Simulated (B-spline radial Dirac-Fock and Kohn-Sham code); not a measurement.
X-ray scattering factor of Ce⁺

System: cerium as Ce⁺, 1s2 2s2 2p6 3s2 3p6 3d10 4s2 4p6 4d10 4f1 5s2 5p6 5d1 6s1 (not the ground configuration).

Calculated with a B-spline atomic structure program, using Dirac-Fock densities. f₀ is the Fourier transform of the spherical electron density, S the Waller-Hartree incoherent function, and s = sin θ/λ. The electron scattering factor follows from the Mott-Bethe formula f_e = 0.023934 Å⁻¹·(Z − f₀)/s².

| s (Å⁻¹) | f₀ | S | f_e (Å) |
| --- | --- | --- | --- |
| 0 | 57.000 | 0.000 | – |
| 0.05 | 55.828 | 1.431 | 20.795 |
| 0.1 | 53.017 | 4.044 | 11.927 |
| 0.15 | 49.654 | 6.654 | 8.878 |
| 0.2 | 46.263 | 9.176 | 7.023 |
| 0.25 | 43.038 | 11.549 | 5.730 |
| 0.3 | 40.089 | 13.778 | 4.763 |
| 0.35 | 37.461 | 15.824 | 4.013 |
| 0.4 | 35.132 | 17.641 | 3.421 |
| 0.45 | 33.049 | 19.235 | 2.949 |
| 0.5 | 31.156 | 20.659 | 2.570 |
| 0.6 | 27.793 | 23.221 | 2.008 |
| 0.7 | 24.901 | 25.593 | 1.617 |
| 0.8 | 22.467 | 27.829 | 1.329 |
| 0.9 | 20.479 | 29.919 | 1.109 |
| 1 | 18.879 | 31.844 | 0.936 |
| 1.1 | 17.581 | 33.584 | 0.799 |
| 1.2 | 16.490 | 35.128 | 0.690 |
| 1.4 | 14.633 | 37.677 | 0.530 |
| 1.6 | 12.940 | 39.685 | 0.421 |
| 1.8 | 11.333 | 41.351 | 0.345 |
| 2 | 9.865 | 42.794 | 0.288 |
| 2.5 | 7.140 | 45.721 | 0.195 |
| 3 | 5.682 | 47.930 | 0.139 |
| 3.5 | 4.904 | 49.630 | 0.104 |
| 4 | 4.350 | 50.964 | 0.080 |
| 5 | 3.349 | 52.856 | 0.052 |
| 6 | 2.505 | 54.031 | 0.037 |

f₀ starts at the number of electrons, 57, and has fallen to half at s ≈ 0.58 Å⁻¹. The sum of ⟨r²⟩ over the electrons is 67.90 bohr². For an ion f_e diverges as s goes to zero, because of the net charge.
